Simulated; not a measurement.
Reactions of GeH$_{7}$NOSi (`O[SiH2][NH][GeH3]`).

Computed with an electronic-structure code on PBE0-D4/def2-TZVP structures; ΔE is electronic, products minus reactants. CCSD(T)/CBS is the MP2 limit (def2-TZVPP, def2-QZVPP) plus CCSD(T) − MP2 in def2-TZVPP, frozen cores. This one scheme is used for every species. For As, Ge outer-core shells are correlated without core-valence functions, which leaves a few kJ/mol of doubt a bond. Scalar relativity is left out up to krypton. Each species was taken in one conformer, which may not be the lowest.

```
                                                                            reaction  CCSD(T)/CBS(def2) (kcal/mol)
`O[SiH2][NH][GeH3]` + `N[SiH2]C[SiH2]Cl` → `Cl[SiH2][CH2][GeH3]` + `N[SiH2]N[SiH2]O`                         -12.1
                                            `O[SiH2][NH][GeH3]` → `N[SiH2][O][GeH3]`                          -5.7
               `O[SiH2][NH][GeH3]` + `CCC[SiH3]` → `O[SiH2]CC[SiH3]` + `C[NH][GeH3]`                             ?
       `O[SiH2][NH][GeH3]` + `O[AsH][SiH3]` → `O[SiH](O)[NH][GeH3]` + `[SiH3][AsH2]`                             ?
       `O[SiH2][NH][GeH3]` + `CC[Si](O)(F)F` → `O[SiH2]C[Si](O)(F)F` + `C[NH][GeH3]`                             ?
                 `O[SiH2][NH][GeH3]` + `COC(C)=O` → `CO[SiH2][NH][GeH3]` + `CC(=O)O`                           3.7
        `O[SiH2][NH][GeH3]` + `O[SiH](Cl)Cl` → `O[SiH2]O[SiH](Cl)Cl` + `[NH2][GeH3]`                         -12.0
           `O[SiH2][NH][GeH3]` + `NC(F)[SiH3]` → `NC(F)[SiH2]O` + `[SiH3][NH][GeH3]`                           5.5
 `O[SiH2][NH][GeH3]` + `C[O][GeH2][OH]` → `[SiH3][NH][GeH3]` + `C[O][GeH]([OH])[OH]`                          13.0
                              `O[SiH2][NH][GeH3]` + HCl → `Cl[SiH2][NH][GeH3]` + H₂O                          -1.7
```

Q: Fill in the missing values. (An estimate is asked.)

A: the program gave: `O[SiH2][NH][GeH3]` + `CCC[SiH3]` → `O[SiH2]CC[SiH3]` + `C[NH][GeH3]`: +30.5 kcal/mol; `O[SiH2][NH][GeH3]` + `O[AsH][SiH3]` → `O[SiH](O)[NH][GeH3]` + `[SiH3][AsH2]`: -39.2 kcal/mol; `O[SiH2][NH][GeH3]` + `CC[Si](O)(F)F` → `O[SiH2]C[Si](O)(F)F` + `C[NH][GeH3]`: +21.7 kcal/mol.

Largest T1 diagnostic: 0.015, for `CC(=O)O`.

Wall times of runs on species here (2 to 15 atoms): CCSD(T)/def2-QZVPP single point (3 runs), 0.95 s to 1.9 min each on 2 threads, plus one NVIDIA H100 GPU for one of the runs; PBE0-D4/def2-TZVP vibrational analysis (17 runs), 0.8 s to 3.4 min each on 2 to 4 threads, plus one NVIDIA H100 GPU for one of the runs. They ran on various AMD EPYC, Arm Neoverse and Intel Xeon processors (where recorded). Some hosts and some GPUs were shared, so the times are rough. The program was a development build.
